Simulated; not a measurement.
Reaction (isomerisation): `Cl[SiH]1BCN1` → `Cl[SiH2]B1CN1`

Gas-phase electronic energies from the program, PBE0-D4/def2-TZVP geometries. CBS: MP2 limit from def2 TZ/QZ plus the TZ coupled-cluster correction, frozen cores. DFT in def2-TZVPP. B3LYP here is the variant with VWN-RPA as its local correlation; programs differ in this. Each species was taken in one conformer, which may not be the lowest.

| level | ΔE (kJ/mol) | difference from CCSD(T)/CBS |
| --- | --- | --- |
| PBE-D4 | -7.7 | -12.7 |
| r2SCAN-D4 | -2.6 | -7.6 |
| B3LYP-D4 | -1.8 | -6.8 |
| ωB97X-V | 3.9 | -1.1 |
| PBE | -10.9 | -15.9 |
| B3LYP | -7.1 | -12.1 |
| HF/def2-TZVPP | 12.4 | 7.4 |
| MP2/def2-TZVPP | 1.6 | -3.4 |
| SCS-MP2/def2-TZVPP | 2.1 | -2.9 |
| HF/CBS(def2) | 13.2 | 8.2 |
| CCSD(T)/CBS | 5.0 | 0 |

Largest T1 diagnostic among the species: 0.013.

The D4 term adds +5.4 kJ/mol with B3LYP and +2.6 kJ/mol with PBE0; it sums over pairs of atoms, weighted by their polarisabilities, and B3LYP, whose exchange is more repulsive, gets the larger term. From PBE to PBE0 (25 % exact exchange), in def2-TZVPP and without D4, ΔE moves by +8.4 kJ/mol.

CCSD(T)/CBS has its own doubt, a few kJ/mol and more with outer-core shells, so smaller differences from it don't rank the levels.

Wall times of runs on species here (10 atoms): PBE-D4/def2-TZVPP single point (2 runs), 2.5 s each; B3LYP-D4/def2-TZVPP single point (2 runs), 4.2 to 4.9 s each; PBE0-D4/def2-TZVP relaxation (2 runs), 24 to 34 s each; PBE0-D4/def2-TZVP vibrational analysis, 2.3 min. They ran on 4 threads of Arm Neoverse V1 or Arm Neoverse V2 (where recorded). Some hosts were shared, and the program was a development build.
